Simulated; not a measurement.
`C#[C][GeH2][SiH3]` + `FC1(F)C[SiH2]1` → `FC1([SiH3])C[SiH2]1` + `C#[C][GeH2][F]`  (redistribution)

Program: an electronic-structure code. Geometries: PBE0-D4/def2-TZVP. ΔE: electronic, gas phase. CCSD(T)/CBS adds triple-zeta CCSD(T) − MP2 to the extrapolated MP2 energy (def2 sets, frozen cores). DFT in def2-TZVPP. For Ge outer-core shells are correlated without core-valence functions, which leaves a few kJ/mol of doubt a bond. Scalar relativity is left out up to krypton.

| level | ΔE (kJ/mol) |
| --- | --- |
| r2SCAN-D4 | -87.1 |
| PBE0-D4 | -80.5 |
| ωB97X-V | -91.4 |
| ωB97M-V | -94.1 |
| B2PLYP | -97.7 |
| MP2/def2-TZVPP | -109.5 |
| CCSD/def2-TZVPP | -96.9 |
| SCS-MP2/def2-QZVPP | -112.5 |

Task: What does CCSD(T)/CBS give? (Estimate.)

Result: Computed: -98.4 kJ/mol. The listed levels differ from it by 11.3, 17.9, 7.0, 4.3, 0.7, -11.1, 1.5, -14.1 kJ/mol.

Largest T1 diagnostic among the species: 0.013.

From PBE to PBE0 (25 % exact exchange), in def2-TZVPP and without D4, ΔE moves by −3.7 kJ/mol. The D4 term adds −3.9 kJ/mol with B3LYP and −2.0 kJ/mol with PBE0; it sums over pairs of atoms, weighted by their polarisabilities, and B3LYP, whose exchange is more repulsive, gets the larger term.

B3LYP here is the variant with VWN-RPA as its local correlation; programs differ in this.

CCSD(T)/CBS has its own doubt, a few kJ/mol and more with outer-core shells, so smaller differences from it don't rank the levels.

Wall times of runs on species here (7 to 12 atoms): PBE0-D4/def2-TZVPP single point (4 runs), 2.3 to 4.2 s each; wB97M-V/def2-TZVPP single point (4 runs), 8 to 16 s each; MP2/def2-QZVPP single point (4 runs), 15 to 30 s each; PBE0-D4/def2-TZVP vibrational analysis (3 runs), 82 s to 3.2 min each. They ran on 2 to 4 threads of Arm Neoverse V1 or Arm Neoverse V2 (where recorded). Some hosts were shared with other jobs. The program was a development build.
